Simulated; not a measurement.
Reactions of C3H6AlI (`C=C(I)[CH2][AlH2]`).

Calculated with an electronic-structure code (gas phase, PBE0-D4/def2-TZVP geometries, no zero-point term in ΔE). CCSD(T)/CBS adds triple-zeta CCSD(T) − MP2 to the extrapolated MP2 energy (def2 sets, frozen cores). This one scheme is used for every species. Double bonds are as drawn, so ΔE can hold a change between cis and trans. Functionals use def2-TZVPP. B3LYP here is the variant with VWN-RPA as its local correlation; programs differ in this. def2 core potentials past Kr. For Ga, I, Sn outer-core shells are correlated without core-valence functions, which leaves a few kJ/mol of doubt a bond. Scalar relativity is left out up to krypton. One conformer a species, not always the lowest. Close contacts that the SMILES don't draw, and that count in the energies: Al···I 2.94 Å in `C=C(I)[CH2][AlH2]`.

```json
{"reaction": "`C=C(I)[CH2][AlH2]` + `[OH][GaH2]` → `[AlH2][O][GaH2]` + `C=C(C)I`", "PBE-D4 (eV)": "-1.23", "r2SCAN-D4 (eV)": "-1.39", "B3LYP-D4 (eV)": "-1.52", "CCSD/CBS(def2) (eV)": "-1.52", "CCSD(T)/CBS(def2) (eV)": "-1.45"}
{"reaction": "`C=C(I)[CH2][AlH2]` + HCl → `C=C(Cl)I` + `[CH3][AlH2]`", "PBE-D4 (eV)": "0.60", "r2SCAN-D4 (eV)": "0.61", "B3LYP-D4 (eV)": "0.52", "CCSD/CBS(def2) (eV)": "0.59", "CCSD(T)/CBS(def2) (eV)": "0.62"}
{"reaction": "`C=C(I)[CH2][AlH2]` + `[CH3][SnH3]` → `[CH3][SnH2][CH2][AlH2]` + `C=CI`", "PBE-D4 (eV)": "0.03", "r2SCAN-D4 (eV)": "-0.01", "B3LYP-D4 (eV)": "-0.08", "CCSD/CBS(def2) (eV)": "-0.20", "CCSD(T)/CBS(def2) (eV)": "-0.16"}
{"reaction": "`C=C(I)[CH2][AlH2]` + `F/C=C/[SiH3]` → `F/[C]([AlH2])=C\\[SiH3]` + `C=C(C)I`", "PBE-D4 (eV)": "0.18", "r2SCAN-D4 (eV)": "0.16", "B3LYP-D4 (eV)": "0.04", "CCSD/CBS(def2) (eV)": "0.06", "CCSD(T)/CBS(def2) (eV)": "0.10"}
```

Largest T1 diagnostic: 0.015, for `[OH][GaH2]`.

Wall times of runs on species here (2 to 13 atoms): PBE-D4/def2-TZVPP single point (12 runs), 0.25 to 3.1 s each; B3LYP-D4/def2-TZVPP single point (12 runs), 0.25 to 6.5 s each; PBE0-D4/def2-TZVP relaxation (12 runs), 0.65 s to 1.8 min each; PBE0-D4/def2-TZVP vibrational analysis (9 runs), 1.5 s to 4 min each. They ran on 2 to 4 threads of Arm Neoverse V1 or Arm Neoverse V2 (where recorded). Some hosts were shared, so the times are rough. The program was a development build.
